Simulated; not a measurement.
Vertical singlet–triplet gap (eV) of eight silicon and germanium compounds: PBE beside CAM-B3LYP, computed with an electronic-structure code for isolated molecules in the bases named; differences from unrounded values. The eight are the first of their class met in an unordered collection, after screening for sound electronic states; none was chosen by its value. Functionals give these values as differences of separate SCF runs (ΔSCF), EOM-CCSD as a root; each molecule has one DFT geometry for both levels.

```tsv
molecule	basis	CAM-B3LYP	PBE	difference
F2H2OSeSi, SMILES O[Si](F)(F)[SeH]	def2-SVPD	5.37	5.19	-0.18
C₂H₅ClF₂Si, SMILES CC(F)(F)[SiH2]Cl	def2-SVPD	7.05	6.03	-1.01
C₂H₉ClOSi₂, SMILES CCO[SiH2][SiH2]Cl	def2-SVPD	5.63	4.88	-0.76
CH7ClN2Si2, SMILES N[Si@]1(Cl)NC[SiH2]1	def2-SVPD	5.66	5.01	-0.65
CH12OSi4, SMILES [SiH3][SiH2][Si@H](O)C[SiH3]	def2-SVPD	5.84	5.16	-0.68
C₃H₇NOSi, SMILES C(N[SiH2]O)C#C	def2-SVPD	5.54	5.29	-0.25
H7NO2Si2, SMILES N[Si@H](O)O[SiH3]	def2-TZVPD	6.46	5.90	-0.56
C2H10O2Si2, SMILES [SiH2](O[SiH3])[C@@H](O)C	def2-SVPD	6.34	5.36	-0.98
```

PBE lies below CAM-B3LYP in 8 and above it in 0 of the eight; the mean signed difference is -0.63 and the largest -1.01 eV.
